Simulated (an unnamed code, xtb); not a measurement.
One start, two levels: Cl2Cu2, start arrangement: zigzag chain, atoms in the order Cu-Cl-Cu-Cl.

```xyz
4

Cu    -0.9090    -2.4207    -1.7034
Cl    -0.3440    -0.2354    -1.0924
Cu     0.3440     0.2354     1.0924
Cl     0.9090     2.4207     1.7034
```
Charge 0, spin multiplicity 1.

With GFN2-xTB in xtb the first stationary point (minimum) lies 27.6 kcal/mol below the start; the atoms rearrange to a network that is planar, 4 bonds (1 Cl with 1 neighbour, 1 Cl with 2 neighbours, 1 Cu with 2 neighbours, 1 Cu with 3 neighbours); point group Cs.

Task: What does PBE0-D3(BJ)/def2-TZVP, restricted as run in the unnamed code give from the same start?

Result: A different structure: the first stationary point (minimum) lies 43.3 kcal/mol below the start; the atoms rearrange to a network that is planar, 4 bonds (2 Cl with 2 neighbours, 2 Cu with 2 neighbours); point group D2h.
Bonds (Å): Cu1–Cl2 2.259, Cu1–Cl4 2.259, Cl2–Cu3 2.259, Cu3–Cl4 2.259; angles (°): Cl2–Cu1–Cl4 115.3, Cu1–Cl2–Cu3 64.7, Cl2–Cu3–Cl4 115.3, Cu1–Cl4–Cu3 64.7.  Bonds are judged by distance (1.2 times the sum of covalent radii, 1.32 for bridging hydrogen, 1.5 where pieces are held stiffly; atoms across a flat four-ring of two O, N, S or halogen bridges, and doubly bridged s-block atoms, are not joined).
